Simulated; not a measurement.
Species: H$_{6}$Si$_{3}$, SMILES `[SiH2]1[SiH2][SiH2]1` with one electron removed (charge 1, multiplicity 2), formula H6Si3.

Task: How many basis functions does the program with frozen-core CCSD(T)/cc-pVTZ // CAM-B3LYP-D3(BJ)/def2-TZVP use, how many core orbitals are frozen, and how many electrons are correlated?

Result: 186 basis functions and 15 frozen orbitals, which leaves 17 correlated electrons. Core time is of the order of minutes.
